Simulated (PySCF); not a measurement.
**J couplings in cyclo-(F2SiS)3**

Bonds: Si1-F2 1.604 Å, Si1-F3 1.600 Å, Si1-S4 2.122 Å, Si1-S12 2.124 Å, S4-Si5 2.120 Å, Si5-F6 1.603 Å, Si5-F7 1.600 Å, Si5-S8 2.124 Å, S8-Si9 2.118 Å, Si9-F10 1.601 Å, Si9-F11 1.601 Å, Si9-S12 2.121 Å.

Indirect spin–spin couplings were computed at B3LYP/pcJ-1 (PySCF) on a PBE0-D3(BJ)/def2-SVP structure, for the isolated molecule, without vibrational or relativistic corrections. Couplings are averaged over pairs made equivalent by symmetry, fast rotation or ring inversion, so a value needn't be that of the named pair in this geometry, while other rotamers aren't included; one pair stands for each set, and the list holds those of at least 1.5 Hz over up to four bonds, among pairs with at least one Si or F atom (others weren't computed).

Isotopes: 29Si, 19F, 33S. Couplings to quadrupolar nuclei such as 17O and 33S are rarely resolved in practice.

```
   pair  bonds  J (Hz)
Si1, F2      1   491.2
Si1, S4      1       ?
 F2, F3      2  -108.0
 F2, S4      2    -5.8
Si1, F6      3    -4.5
 F2, F6      4       ?
```

**Question.** Estimate the withheld couplings, with signs.

**Answer.** 
- 1J(Si1,S4) = 33.4 Hz (mean over equivalent pairs that range from 32.2 to 35.1 Hz in this conformer)
- 4J(F2,F6) = 4.0 Hz (mean over equivalent pairs that range from 0.0 to 12.3 Hz in this conformer)

Time and hardware: the B3LYP/pcJ-1 indirect spin-spin coupling run behind this (12 atoms in its input) needed 3.4 min of wall time on 2 threads of Intel Xeon Platinum 8259CL, with a peak memory of 1.9 GiB. The host was shared with other jobs.
